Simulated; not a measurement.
Input:

Input:
```yaml
crystal:
  periodic: [false, false, false]
  atoms:
    - {symbol: Cu, position_ang: [-0.00000000, -0.00000000, -1.14569503]}
    - {symbol: Cu, position_ang: [0.00000000, 0.00000000, 1.14569503]}
basis:
  gaussian:
    orbitals: def2-TZVPD
hamiltonian:
  xc: {name: B2PLYP}
total_charge: 1
magnetization: {spin_polarized: true, initial_magnetization: 1}
correlation: {electrons: outside_noble_gas}
```

Question: Predict the final energy.

Answer: -3280.15541 Eh (B2PLYP/def2-TZVPD). The basis has 96 functions.
